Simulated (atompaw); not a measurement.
PBE PAW (atompaw) dataset for strontium (Sr), scalar-relativistic all-electron reference.

strontium, PAW, made with atompaw 4.2.0.5 (PBE, scalar-relativistic). Core [Ar] 3d10, reference 4s2 4p6 4d0 5s1 5p1. Waves: 4s (bound): rc 1.55 bohr; 5s (bound): rc 2.55 bohr; 4p (bound): rc 1.95 bohr; 5p (bound): rc 2.55 bohr; 4d (bound, empty): rc 2.55 bohr; 4d channel at 0.6 Ry: rc 2.55 bohr. Local part: bessel scheme, radius 1.85 bohr. Core correction: smooth core density matched at 2.35 bohr. Augmentation charge: besselshape compensation charge, radius 2.55 bohr; PAW radius 2.55 bohr; waves and projectors: custom rrkj gramschmidtortho.

All-electron outer shells of the reference configuration (PBE, scalar-relativistic, ld1.x):

```tsv
shell	level (eV)	outermost node (bohr)	outermost maximum (bohr)
3p	-257.51	0.19	0.43
3d	-129.37	–	0.38
4s	-42.22	0.59	1.19
4p	-24.12	0.61	1.33
5s	-4.18	1.64	3.62
4d	-2.17	0.65	2.04
5p	-1.83	1.95	4.77
```

Problem. Does the generator finish with these settings?

Solution. No. atompaw 4.2.0.5 stopped with "atompaw: The overlap operator has at least one negative eigenvalue!": the overlap operator built from these waves and projectors is not positive definite.

The atompaw run behind this lasted 8 s of wall time on one thread (processor not recorded).
